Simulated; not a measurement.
The numbers below are computed, except where a source is named.
All-electron atom: At28+ in [Kr] 4d10 4f11. Code: a radial shooting solver on a logarithmic mesh with Libxc functionals. Model: scalar-relativistic Kohn-Sham, BLYP, spin-polarised, spherical densities, finite nucleus; open shells are filled with parallel spins first (spin-orbit coupling, left out, can overturn this in heavy ions); Fermi nuclear charge, rms radius 5.5391 fm.

Normalised radial functions P(r) = r R(r), r in bohr:

r           4d up  4d down  4f down
0.002165   0.0003   0.0003   0.0000
0.002461   0.0004   0.0004   0.0000
0.00282    0.0006   0.0006   0.0000
0.003205   0.0009   0.0009   0.0000
0.003642   0.0012   0.0012   0.0000
0.00414    0.0018   0.0017   0.0000
0.004743   0.0025   0.0025   0.0000
0.00539    0.0035   0.0035   0.0000
0.006127   0.0049   0.0049   0.0000
0.006963   0.0069   0.0069   0.0001
0.007914   0.0097   0.0096   0.0001
0.009067   0.0137   0.0137   0.0002
0.01031    0.0191   0.0191   0.0003
0.01171    0.0264   0.0264   0.0004
0.01331    0.0364   0.0364   0.0007
0.01525    0.0509   0.0508   0.0011
0.01733    0.0694   0.0693   0.0018
0.0197     0.0939   0.0937   0.0028
0.02239    0.1260   0.1258   0.0044
0.02545    0.1676   0.1673   0.0069
0.02916    0.2242   0.2238   0.0109
0.03314    0.2912   0.2907   0.0167
0.03766    0.3727   0.3721   0.0253
0.0428     0.4693   0.4685   0.0380
0.04904    0.5870   0.5859   0.0577
0.05574    0.7081   0.7069   0.0845
0.06335    0.8322   0.8307   0.1221
0.072      0.9483   0.9465   0.1736
0.08183    1.0410   1.0390   0.2425
0.09375    1.0925   1.0903   0.3389
0.1066     1.0743   1.0719   0.4544
0.1211     0.9707   0.9682   0.5953
0.1376     0.7671   0.7647   0.7604
0.1577     0.4373   0.4352   0.9569
0.1792     0.0338   0.0322   1.1515
0.2037    -0.4279  -0.4287   1.3412
0.2315    -0.8986  -0.8985   1.5079
0.2631    -1.3196  -1.3186   1.6323
0.3015    -1.6479  -1.6465   1.6979
0.3426    -1.8002  -1.7989   1.6833
0.3894    -1.7852  -1.7845   1.5910
0.4426    -1.6193  -1.6195   1.4281
0.5071    -1.3258  -1.3270   1.1964
0.5763    -0.9996  -1.0015   0.9483
0.655     -0.6830  -0.6852   0.6988
0.7444    -0.4188  -0.4208   0.4737
0.8461    -0.2277  -0.2293   0.2918
0.9694    -0.1028  -0.1038   0.1547
1.102     -0.0417  -0.0422   0.0750
1.252     -0.0143  -0.0145   0.0315
1.423     -0.0040  -0.0041   0.0111
1.63      -0.0008  -0.0008   0.0029
1.853     -0.0001  -0.0001   0.0007
2.106     0.0000  0.0000   0.0001

4d up: eigenvalue -1276.4 eV, 1 radial node at r = 0.181 bohr, <r> = 0.389 bohr, 90 % of the charge inside 0.573 bohr. 4d down: eigenvalue -1271.7 eV, 1 radial node at r = 0.181 bohr, <r> = 0.390 bohr, 90 % of the charge inside 0.574 bohr. 4f down: eigenvalue -976.90 eV, 0 radial nodes, <r> = 0.381 bohr, 90 % of the charge inside 0.584 bohr.

The calculation behind this took 0.21 s on one thread (processor not recorded).
